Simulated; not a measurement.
The numbers below are computed, except where a source is named.
Species: Db. Configuration: [Rn] 5f14 6d2 7s2 7p1 (not the ground configuration). Code: a radial shooting solver on a logarithmic mesh with Libxc functionals. Model: scalar-relativistic Kohn-Sham, PBE, spin-polarised, spherical densities, point nucleus; open shells are filled with parallel spins first (spin-orbit coupling, left out, can overturn this in heavy ions).

Normalised radial functions P(r) = r R(r), r in bohr:

r           7p up
0.002955   0.0055
0.004102   0.0088
0.00574    0.0141
0.007969   0.0216
0.01115    0.0318
0.01548    0.0428
0.02149    0.0507
0.03007    0.0471
0.04174    0.0225
0.05841   -0.0246
0.08109   -0.0657
0.1135    -0.0508
0.1575     0.0340
0.2187     0.0959
0.306      0.0147
0.4248    -0.1225
0.5944    -0.0809
0.8251     0.1285
1.155      0.2260
1.603      0.0582
2.225     -0.2478
3.114     -0.4835
4.322     -0.5034
6.048     -0.3435
8.396     -0.1622
11.75     -0.0465
16.31     -0.0072

7p up: eigenvalue -2.410 eV, 5 radial nodes at r = 0.0497, 0.140, 0.316, 0.681, 1.71 bohr, <r> = 4.61 bohr, 90 % of the charge inside 6.95 bohr.

The run behind this took 0.33 s of wall time on one thread (processor not recorded).
